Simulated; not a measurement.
All-electron atom: Fl in [Rn] 5f14 6d10 7s2 7p2 (a chosen configuration; the ground configuration is not known). Method: non-relativistic Kohn-Sham, PBE, spin-polarised, spherical densities, point nucleus; open shells are filled with parallel spins first (spin-orbit coupling, left out, can overturn this in heavy ions); relativity is left out, which matters for an element this heavy; computed with a radial shooting solver on a logarithmic mesh with Libxc functionals.

Unscreened Slater integrals over Kohn-Sham orbitals (hartree). They are taken over the spin-up orbitals.

F0(7p,7p): 0.24793
F2(7p,7p): 0.13390
F0(7p,7s): 0.27316
G1(7p,7s): 0.17751
F0(7p,6d): 0.31008
F2(7p,6d): 0.087741
G1(7p,6d): 0.027608
G3(7p,6d): 0.024094
F0(7p,6p): 0.31560
F2(7p,6p): 0.067589
G0(7p,6p): 0.0094111
G2(7p,6p): 0.013172
F0(7s,7s): 0.31029
F0(7s,6d): 0.37567
G2(7s,6d): 0.054126
F0(7s,6p): 0.38571
G1(7s,6p): 0.021895
F0(6d,6d): 0.60527
F2(6d,6d): 0.32498
F4(6d,6d): 0.21979
F0(6d,6p): 0.66520
F2(6d,6p): 0.34876
G1(6d,6p): 0.42685
G3(6d,6p): 0.26944
F0(6p,6p): 0.75151
F2(6p,6p): 0.41383

Derived for the open shells (J is the average intra-shell exchange parameter used in DFT+U). 7p: J = F2/5 = 0.02678 hartree.

Timing: the calculation behind this needed 0.37 s of wall time on one thread (processor not recorded).
